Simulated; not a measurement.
A series at Ga: from `[OH][Ga]([OH])[OH]`, ligands are replaced one by one, each step taking up CH₃OH and setting free H₂O; n counts the steps. PBE0-D4/def2-TZVP geometries. Each molecule was computed in one conformer, which needn't be the lowest.

CBS adds triple-zeta CCSD(T) − MP2 to the MP2 limit, frozen cores; atoms without spin–orbit coupling. Outer-core shells of Ga are correlated without core-valence functions. Scalar relativity is left out up to krypton. Spin–orbit coupling is left out.

```json
{"n": "0", "molecule": "`[OH][Ga]([OH])[OH]`", "atomization energy, CCSD(T)/CBS (kJ/mol)": "?"}
{"n": "1", "molecule": "`C[O][Ga]([OH])[OH]`", "atomization energy, CCSD(T)/CBS (kJ/mol)": "3690.7"}
{"n": "2", "molecule": "`C[O][Ga]([OH])[O]C`", "atomization energy, CCSD(T)/CBS (kJ/mol)": "4858.4"}
{"n": "3", "molecule": "`C[O][Ga]([O]C)[O]C`", "atomization energy, CCSD(T)/CBS (kJ/mol)": "6026.1"}
```

Task: By hand: fit a straight line y = ȳ + b (n − n̄) to the 3 given rows and predict n = 0.

Result: n̄ = 2.000, ȳ = 4858.40; Σ(n − n̄)(y − ȳ) = 2335.40, Σ(n − n̄)² = 2.000, so b = 1167.70 kJ/mol a step. Prediction: 4858.40 + (1167.70) × (-2.000) = 2523.0 kJ/mol.

Task: By hand: compare with the computed value, 2522.9 kJ/mol, and give the steps along the whole series.

Result: The line misses by -0.1 kJ/mol (computed minus predicted). Steps: 1167.8, 1167.7, 1167.7 kJ/mol.

The steps differ by at most 0.1 kJ/mol, 0.0 % of a mean step, so the ligands' effects nearly add and a line is close. The miss is 0.0 % of the series' range. The energies themselves are unsure by some kJ/mol a bond, though much of that is common to the series.

Wall times of runs on species here (7 to 16 atoms): PBE0-D4/def2-TZVP relaxation (4 runs), 17 to 79 s each on 2 threads, plus one NVIDIA H100 GPU for 3 of the runs; PBE0-D4/def2-TZVP vibrational analysis (2 runs), 92 s to 2.2 min each on 2 threads, plus one NVIDIA H100 GPU for one of the runs. The processor was AMD EPYC 7R13. The hosts and some GPUs were shared, and the program was a development build.
